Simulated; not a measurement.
Two structures of C2H7GaO, closed shell, reached by relaxing down either side of one saddle point (PBE0-D4/def2-TZVP). Energies are electronic, without zero-point energy. Program: an electronic-structure code. Basis: def2-TZVPP and def2-QZVPP. Cores are frozen in the correlated methods. Filled d shells of the heavier atoms are correlated. The def2 sets are not built for correlating such inner shells, so the correlated values are less sure here. Extrapolation: Hartree–Fock as exp(−7.88 √X), correlation as X^−2.97. First:

```
11
angstrom
Ga -0.1773 -0.3812 1.2290
C 1.6605 -0.3860 0.5448
O -1.5077 0.1430 0.1536
C -1.3585 0.5628 -1.1722
H -0.3181 0.5403 -1.5253
H -0.7060 -0.7917 2.6377
H 2.3414 0.0366 1.2866
H 1.7576 0.1781 -0.3834
H 1.9814 -1.4139 0.3554
H -1.9476 -0.0777 -1.8391
H -1.7257 1.5896 -1.2870
```

Second:

```xyz
11
angstrom
Ga -0.9671 -1.2161 2.3549
C 1.8641 -0.0301 -0.7083
O -1.4962 0.4117 0.8257
C -1.4356 0.6707 -0.3519
H 1.4562 -0.5535 -1.5738
H -2.6303 -1.3127 2.5318
H 1.6798 1.0406 -0.8040
H 2.9390 -0.2020 -0.6637
H 1.4041 -0.4066 0.2067
H -1.3371 -0.1160 -1.1159
H -1.4768 1.7141 -0.7015
```

(1) Which bonds change from the first to the second?

(2) Give the saddle point's structure and its height above each. (To be estimated.)

The search had been set up for a ring closure by C–H transfer (forming C2–H5, Ga1–C4, breaking Ga1–C2, C4–H5); from that guess it ended on this step instead.

T1 diagnostic: at most 0.020. The restricted Hartree–Fock reference is unstable towards an unrestricted one at one or more of these structures. A large double-excitation amplitude points to some diradical character; no triplet was computed. The start structure is not quite a true minimum (one mode of 31i cm⁻¹).

Results:

(1) C₂H₇GaO ([CH3][O][GaH][CH3]) → CH₂O ([CH2][O]) + CH₄ + GaH; bonds formed: C2–H5; bonds broken: Ga1–C2, Ga1–O3, C4–H5.

(2) By the calculation: 3.680 eV above the first and 1.583 eV above the second (CCSD(T) at an estimated basis limit (MP2 extrapolated from triple and quadruple zeta, plus CCSD(T) − MP2 in triple zeta)).
| atom | x (Å) | y (Å) | z (Å) |
| --- | --- | --- | --- |
| Ga1 | -0.5908 | -0.5605 | 1.6875 |
| C2 | 1.4767 | -0.1274 | -0.1659 |
| O3 | -1.6215 | 0.0972 | 0.2977 |
| C4 | -1.0767 | 0.4597 | -0.8491 |
| H5 | 0.2167 | 0.1942 | -0.5846 |
| H6 | -1.5215 | -0.9244 | 2.9618 |
| H7 | 1.9409 | 0.4817 | 0.6023 |
| H8 | 1.8215 | 0.2015 | -1.1492 |
| H9 | 1.7247 | -1.1741 | -0.0274 |
| H10 | -1.2946 | -0.1818 | -1.7098 |
| H11 | -1.0754 | 1.5339 | -1.0632 |

Labels in which every atom is bracketed show which atoms are joined, not bond orders.

For scale, one of the runs: CCSD(T)/def2-TZVPP, 239 basis functions, launched by `dft run in.yaml --threads 4 --pin off --events-out ev --progress --plain --max-ram 9574MiB`. Hardware: 4 CPU threads of an Intel Xeon Platinum 8375C, shared host. Wall time 110 s; peak host memory 4.7 GiB.
